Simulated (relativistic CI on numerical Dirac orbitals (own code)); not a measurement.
# Sg³⁴⁺: q coefficients and field-shift factors

Method of calculation: Dirac-Coulomb-Breit CI, KLI orbitals optimised for each configuration, derivatives by finite differences, unscaled Slater integrals, QED left out (own radial code, finite nucleus).

Configuration list (outside the closed core [Kr] 4d10 4f14 5s2): 5p6 5d4, 5p6 5d3 5f, 5p5 5d5, 5p6 5d2 5f2, 5p6 5d2 6s2. Levels of other configurations are missing.

With x = (α/α₀)² − 1 an excitation energy changes as ω = ω₀ + qx; K = 2q/ω₀ is the relative enhancement. Terms are leading LS components, so labels can repeat. The field-shift factor is F = δν/δ⟨r²⟩ for the transition from the lowest level.

Lowest level 5p6 5d4 3P_0.

```csv
Level,ω₀ (cm⁻¹),q (cm⁻¹),F (GHz/fm²)
5p6 5d4 5D_1,201752,228800,56.4
5p6 5d4 3F_4,236391,228000,58.5
5p6 5d4 5D_2,241669,233800,59.9
5p6 5d4 3F_3,250008,231800,60.1
5p6 5d4 5D_0,425647,456500,114
5p6 5d4 5D_2,426282,452000,113
5p6 5d4 3H_4,436986,457600,115
5p6 5d4 5D_3,439632,457800,115
5p6 5d4 3H_5,453093,455500,116
5p6 5d4 3D_1,461227,459300,117
5p6 5d4 1I_6,463590,455600,116
5p6 5d4 3F_3,470018,454100,116
5p6 5d4 3G_4,474664,457200,117
5p6 5d4 3F_2,476181,457600,118
5p6 5d4 3F_2,504833,457400,120
5p6 5d4 3F_4,519519,459100,121
5p6 5d4 1D_2,549108,463200,124
5p6 5d4 1S_0,587992,471200,129
5p6 5d4 5D_4,661154,683800,172
5p6 5d4 3F_3,662815,682900,172
5p6 5d4 3D_1,674185,682600,173
5p6 5d4 3G_5,682816,685900,174
5p6 5d4 3H_6,686722,684900,174
```

At this charge energies of transitions that change n are usually good to better than 1 %, and those within a shell (Δn = 0) to a few per cent. Terms inside the open d or f shell come out 10 to 20 % too wide with unscaled integrals.

Problem. Which transition from the lowest level has the largest |K|?

Solution. 5p6 5d4 5D_1 at 201752 cm⁻¹, K = 2.27.
